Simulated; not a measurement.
A set of 12 reactions (silylene extrusion), with CCSD(T)/CBS values in kJ/mol:

```json
{"reaction": "`[CH3][Zn][SiH2]N` → `N[SiH]` + `[CH3][ZnH]`", "ΔE": "166.1"}
{"reaction": "`N[Si](O)([SiH3])Cl` → `N[SiH3]` + `O[Si]Cl`", "ΔE": "154.0"}
{"reaction": "`C[SiH](N)I` → HI + `C[Si]N`", "ΔE": "266.2"}
{"reaction": "`NC1=C([SiH2]F)N1` → `NC1=CN1` + `F[SiH]`", "ΔE": "260.4"}
{"reaction": "`C[BH-](C)[OH+][SiH3]` → `C[BH-](C)[OH2+]` + `[SiH2]`", "ΔE": "318.9"}
{"reaction": "`O[SiH](F)[O][SnH3]` → `O[Si]F` + `[OH][SnH3]`", "ΔE": "289.5"}
{"reaction": "`N[SiH2]CS` → CH₃SH + `N[SiH]`", "ΔE": "158.0"}
{"reaction": "`CS[SiH](F)F` → F₂ + `CS[SiH]`", "ΔE": "993.9"}
{"reaction": "`[SiH3]CO[SiH3]` → `CO[SiH3]` + `[SiH2]`", "ΔE": "218.4"}
{"reaction": "`C[Si](N)(N)Cl` → `C[Si]Cl` + `NN`", "ΔE": "507.4"}
{"reaction": "`BC[SiH](N)F` → `BC` + `N[Si]F`", "ΔE": "156.3"}
{"reaction": "`N[Si](O)([SiH3])Cl` → `N[Si]Cl` + `O[SiH3]`", "ΔE": "142.8"}
```

Calculated with an electronic-structure code (gas phase, PBE0-D4/def2-TZVP geometries, no zero-point term in ΔE). CBS: MP2 limit from def2 TZ/QZ plus the TZ coupled-cluster correction, frozen cores. This one scheme is used for every species. DFT in def2-TZVPP. B3LYP here is the variant with VWN-RPA as its local correlation; programs differ in this. Elements past krypton have def2 core potentials. For I, Sn outer-core shells are correlated without core-valence functions, which leaves a few kJ/mol of doubt a bond. Scalar relativity is left out up to krypton. One conformer a species, not always the lowest.

Problem. Give the mean, mean absolute and largest difference (level minus CCSD(T)/CBS, kJ/mol) for: LDA (SPW92), r2SCAN-D4, B3LYP-D4, BHLYP-D4, ωB97X-V, B2PLYP, PBE-QIDH, r2SCAN, CAM-B3LYP, LC-ωPBE, RPA@PBE/def2-TZVPP, MP2/def2-SVP, CCSD(T)/def2-TZVPP, MP2/CBS(def2). (Estimate.)

Solution. The calculation gave: 
| level | mean | mean absolute | largest |
| --- | --- | --- | --- |
| LDA (SPW92) | 12.9 | 17.8 | 31.8 |
| r2SCAN-D4 | 11.7 | 13.6 | 23.1 |
| B3LYP-D4 | -11.2 | 11.2 | -32.0 |
| BHLYP-D4 | 8.4 | 8.4 | 23.5 |
| ωB97X-V | 4.8 | 6.8 | 10.9 |
| B2PLYP | -11.2 | 11.2 | -16.1 |
| PBE-QIDH | 14.8 | 14.8 | 19.9 |
| r2SCAN | 9.0 | 11.2 | 20.8 |
| CAM-B3LYP | -10.3 | 10.3 | -16.3 |
| LC-ωPBE | 10.8 | 10.8 | 18.6 |
| RPA@PBE/def2-TZVPP | -29.7 | 29.7 | -75.4 |
| MP2/def2-SVP | -4.7 | 6.9 | -21.4 |
| CCSD(T)/def2-TZVPP | -8.0 | 8.0 | -19.9 |
| MP2/CBS(def2) | 20.0 | 20.0 | 50.3 |

The largest T1 diagnostic in the set is 0.016, for `CS[SiH]` (customary mark 0.02).

CCSD(T)/CBS is a level of theory with its own doubt, and the functionals carry their triple-zeta basis error, so these figures describe this set and don't rank the functionals.

Wall-clock times of runs on species here (2 to 16 atoms): CCSD(T)/def2-SVP single point (31 runs), 0.15 to 12 s each on 2 to 4 threads; BHLYP-D4/def2-TZVPP single point (33 runs), 0.25 to 4.8 s each on 2 to 4 threads; B3LYP-D4/def2-TZVPP single point (33 runs), 0.3 to 8 s each on 2 to 4 threads; r2SCAN-D4/def2-TZVPP single point (33 runs), 0.55 to 7 s each on 2 to 4 threads; CCSD(T)/def2-TZVPP single point (31 runs), 0.35 s to 20 min each on 2 to 4 threads, plus one NVIDIA H100 GPU for one of the runs; PBE0-D4/def2-TZVP vibrational analysis (33 runs), 0.9 s to 4.8 min each on 2 to 4 threads. They ran on various AMD EPYC, Arm Neoverse and Intel Xeon processors (where recorded). Some hosts and some GPUs were shared, so the times are rough. The program was a development build.
